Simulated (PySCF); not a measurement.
Calculation: PBE-D3(BJ)/def2-TZVP // B3LYP-D3(BJ)/def2-TZVP (PySCF 2.14.0). Gas-phase values, no solvent. One relaxed conformer stands for a flexible species; it need not be the lowest. Delta-SCF ions had no search for a lower state. Excitations are Tamm–Dancoff values on a coarser integration grid. The basis has no diffuse functions, so Rydberg states are missing or too high.

Reference species (SMILES): `[SiH2]=NC=[SiH2]` (Si–C–N–Si torsion 180°) (neutral, multiplicity 1).

```json
{
 "S1 oscillator strength": "0.000",
 "S1 excitation (TDA)": "2.65 eV",
 "LUMO": "-2.89 eV",
 "vertical ionisation energy (Delta-SCF)": "7.31 eV"
}
```

Changed species: `[SiH](=N\[H])/[SiH]=C` (C–Si–Si–N torsion 180°).

Task: What does the change do to the S1 oscillator strength, S1 excitation (TDA), LUMO and vertical ionisation energy (Delta-SCF)?

Result: the S1 oscillator strength is nearly the same; the S1 excitation (TDA) increases by 0.40 eV, to 3.05 eV; the LUMO drops by 0.41 eV, to -3.30 eV; the vertical ionisation energy (Delta-SCF) rises by 1.32 eV, to 8.63 eV.
